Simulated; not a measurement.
Vertical ionisation energy (eV) of eight silicon and germanium compounds: PBE beside CAM-B3LYP, computed with an electronic-structure code for isolated molecules in the bases named; differences from unrounded values. The eight are the first of their class met in an unordered collection, after screening for sound electronic states; none was chosen by its value. Functionals give these values as differences of separate SCF runs (ΔSCF), EOM-CCSD as a root; each molecule has one DFT geometry for both levels.

| molecule | basis | CAM-B3LYP |
|---|---|---|
| C4H12OSi, SMILES C(C)COC[SiH3] | def2-SVPD | 9.79 |
| Si(Cl)2(OH)(SH) (Cl₂H₂OSSi), SMILES O[Si](S)(Cl)Cl | def2-SVPD | 10.46 |
| C2H4F2OSi, SMILES FC(C(=O)[SiH3])F | def2-SVPD | 10.12 |
| C2H10O2Si2, SMILES [SiH3][Si@](OC)(C)O | def2-SVPD | 9.47 |
| disilinane (C4H12Si2), SMILES C1CC[SiH2][SiH2]C1 | def2-SVPD | 9.39 |
| CH₁₁N₃Si₂, SMILES [Si@@H]([SiH2]N)(CN)N | def2-SVPD | 8.81 |
| Si(H)3(nPr) (C3H10Si), SMILES [SiH3]CCC | def2-SVPD | 10.68 |
| Si(F)2(Me)2 (C2H6F2Si), SMILES C[Si](C)(F)F | def2-SVPD | 11.50 |

Q: Estimate the PBE values and say how PBE differs from CAM-B3LYP over the set. (An estimate is asked for; the answer gives what the named calculation found.)

A: 
| molecule | PBE | difference |
|---|---|---|
| C4H12OSi, SMILES C(C)COC[SiH3] | 9.30 | -0.49 |
| Si(Cl)2(OH)(SH) (Cl₂H₂OSSi), SMILES O[Si](S)(Cl)Cl | 9.99 | -0.48 |
| C2H4F2OSi, SMILES FC(C(=O)[SiH3])F | 9.60 | -0.51 |
| C2H10O2Si2, SMILES [SiH3][Si@](OC)(C)O | 8.85 | -0.62 |
| disilinane (C4H12Si2), SMILES C1CC[SiH2][SiH2]C1 | 8.92 | -0.47 |
| CH₁₁N₃Si₂, SMILES [Si@@H]([SiH2]N)(CN)N | 7.91 | -0.89 |
| Si(H)3(nPr) (C3H10Si), SMILES [SiH3]CCC | 10.22 | -0.45 |
| Si(F)2(Me)2 (C2H6F2Si), SMILES C[Si](C)(F)F | 10.85 | -0.65 |
PBE lies below CAM-B3LYP in 8 and above it in 0 of the eight; the mean signed difference is -0.57 and the largest -0.89 eV.
